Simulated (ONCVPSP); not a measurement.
# uranium (U), ONCV: configuration errors across variants

U, optimised norm-conserving Vanderbilt (ONCV), made with ONCVPSP 4.0.1 (LDA (Perdew-Wang 92), scalar-relativistic). Core [Xe] 4f14 5d10, reference 5f3 6s2 6p6 6d1 (charge +2). Waves: 6s: rc 1.95 bohr, ncon 4, nbas 8, qcut 5.3 1/bohr, 2 projectors, debl 3.6 Ha; 6p: rc 2.90 bohr, ncon 4, nbas 7, qcut 3.9 1/bohr, 3 projectors, debl 0.9 Ha; 6d: rc 3.05 bohr, ncon 4, nbas 7, qcut 3 1/bohr, 1 projector; 5f: rc 1.95 bohr, ncon 3, nbas 8, qcut 10 1/bohr, 1 projector. Local part: polynomial inside 1.60 bohr (lpopt 1, dvloc0 6 Ha). Core correction: polynomial model core, fcfact 0.35.

In the p channel the program set the typed energies aside and used -1.341, 0.050, 0.950 Ha.

All-electron excitation energies from the reference (eV): (1) 5f3 6s2 6p6 6d1 7s2 -19.264; (2) 5f3 6s2 6p6 6d1 7s1 -12.339; (3) 5f3 6s2 6p6 6d0 18.357; (4) 5f4 6s2 6p6 6d1 -11.016.

Errors AE − PS in meV (a dash: test not solved or not reliable):

| change | (1) | (2) | (3) | (4) | bound ghosts | GHOST(+) flags above zero |
| --- | --- | --- | --- | --- | --- | --- |
| base | +13 | +8.2 | -9.5 | -19 | none | s |
| f: rc 1.72 | +13 | +8.2 | -9.9 | -28 | none | s |
| f: ncon 5, nbas 10 | +13 | +8.2 | -9.8 | -26 | none | s |

Task: Give the same row for: all radii but the core radius scaled by about 1.14 (s 2.22, p 3.32, d 3.48, f 2.22 bohr); local potential polynomial inside 1.82 bohr (lpopt 1, dvloc0 6 Ha).

Result: +9.3, +6.1, +0.9, -10; bound ghosts: none; GHOST(+) flags above zero: none.

Run times: 4 timed runs behind this took 5.2 to 5.7 s of wall time each, on one thread (processor not recorded).
